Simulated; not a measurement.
One elementary step

Start structure (C2H8OSi, closed shell), relaxed at PBE0-D4/def2-TZVP:

```
atom    x (Å)    y (Å)    z (Å)
 Si1  -0.1781   0.5099   0.0068
  O2   0.4993   1.3380   1.2704
  C3   1.2276   0.0909  -1.1335
  H4   1.7381   0.9960  -1.4696
  H5  -1.1677   1.3851  -0.6932
  C6  -1.0713  -1.0198   0.5950
  H7  -0.0927   1.7131   1.9226
  H8   0.8664  -0.4440  -2.0157
  H9   1.9595  -0.5435  -0.6270
 H10  -1.8850  -0.7692   1.2810
 H11  -0.3881  -1.6974   1.1137
 H12  -1.5081  -1.5592  -0.2504
```

The step: C₂H₈OSi (C[SiH](C)O) → C₂H₆Si (C=[SiH]C) + H₂O; bonds formed: O2–H4; bonds broken: Si1–O2, C3–H4. Program: an electronic-structure code. Basis: def2-TZVPP and def2-QZVPP. Cores are frozen in the correlated methods. Extrapolation: Hartree–Fock as exp(−7.88 √X), correlation as X^−2.97. Energies below are by CCSD(T) at an estimated basis limit (MP2 extrapolated from triple and quadruple zeta, plus CCSD(T) − MP2 in triple zeta).

(1) What are the electronic barrier and the energy of the step, from the start structure to the end structure? (To be estimated.)

T1 diagnostic: at most 0.013.

## Answers

(1) The calculation gives: Barrier 316.7 kJ/mol; step energy 305.4 kJ/mol (uphill); reverse barrier, their difference, 11.2 kJ/mol. Barrier and step energy count from the start structure, the reverse barrier from the end structure.

The saddle point: One imaginary mode of 340i cm⁻¹.
```json
{"pair": "O2–H4", "start (Å)": "3.03", "saddle (Å)": "1.05", "end (Å)": "0.97"}
{"pair": "Si1–O2", "start (Å)": "1.66", "saddle (Å)": "1.97", "end (Å)": "2.34"}
{"pair": "C3–H4", "start (Å)": "1.09", "saddle (Å)": "1.92", "end (Å)": "2.61"}
```

Zero-point energy (harmonic, PBE0-D4): ZPE is 252.2 kJ/mol at the start and 242.3 kJ/mol at the saddle, so the barrier goes from 316.7 to 306.9 kJ/mol.

First-order rate constant out of the start structure at 498 K by transition-state theory, with harmonic vibrational free energies alone and no tunnelling: ΔA‡ = 310.9 kJ/mol, so k = (kB T/h) exp(−ΔA‡/kB T) ≈ 10^-20 s⁻¹ (an order of magnitude at best: rotation, the number of equivalent paths and anharmonicity are left out).

For scale, one of the runs: CCSD(T)/def2-TZVPP, 247 basis functions, launched by `dft run in.yaml --threads 4 --pin off --events-out ev --progress --plain --max-ram 9574MiB`. Time: 3.3 min of wall clock on 4 CPU threads of an AMD EPYC; the host was shared. Peak host memory: 5.1 GiB.
